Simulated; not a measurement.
`NC[CH2][SbH2]` + `C[SiH2]Cl` → `C[SiH](Cl)[SbH2]` + `CCN`  (formal exchange of groups at the Sb–C bond)

Computed with an electronic-structure code on PBE0-D4/def2-TZVP structures; ΔE is electronic, products minus reactants. CCSD(T)/CBS adds triple-zeta CCSD(T) − MP2 to the extrapolated MP2 energy (def2 sets, frozen cores). Functionals use def2-TZVPP. Elements past krypton have def2 core potentials. For Sb outer-core shells are correlated without core-valence functions, which leaves a few kJ/mol of doubt a bond. Each species was taken in one conformer, which may not be the lowest.

```tsv
level	ΔE (kJ/mol)
revPBE-D4	-67.1
BLYP-D4	-63.5
r2SCAN-D4	-65.9
B97M-V	-61.7
B2PLYP	-59.4
PBE-QIDH	-63.4
BLYP	-61.9
HF/def2-QZVPP	-56.3
```

Task: What does CCSD(T)/CBS give? (Estimate.)

Result: Computed: -58.7 kJ/mol. The listed levels differ from it by -8.4, -4.8, -7.2, -3.0, -0.7, -4.7, -3.2, 2.4 kJ/mol.

Task: What do rigid-rotor, harmonic-oscillator terms from PBE0-D4/def2-TZVP frequencies (298.15 K, 1 bar) make of the CCSD(T)/CBS value? (An estimate is asked.)

Result: the program gave: ΔZPE = +5.8 kJ/mol, ΔH = -51.6 kJ/mol, ΔS = 5 J/(mol·K), ΔG = -53.2 kJ/mol.

Largest T1 diagnostic among the species: 0.012.

Leaving LDA and LC-ωPBE aside and taking each functional with its dispersion term where it has one, the values, not all of them listed here, spread over 10.8 kJ/mol, from HSE06-D4 to B2PLYP.

CCSD(T)/CBS has its own doubt, a few kJ/mol and more with outer-core shells, so smaller differences from it don't rank the levels.

Wall times of runs on species here (8 to 12 atoms): BLYP-D4/def2-TZVPP single point (4 runs), 0.95 to 2.7 s each on 2 to 4 threads; LC-wPBE/def2-TZVPP single point (2 runs), 3.4 to 3.5 s each on 4 threads; MP2/def2-QZVPP single point (4 runs), 8.5 to 29 s each on 2 to 4 threads; PBE0-D4/def2-TZVP vibrational analysis (4 runs), 47 s to 3.2 min each on 2 to 4 threads. The processor was Arm Neoverse V1 (where recorded). Some hosts were shared with other jobs. The program was a development build.
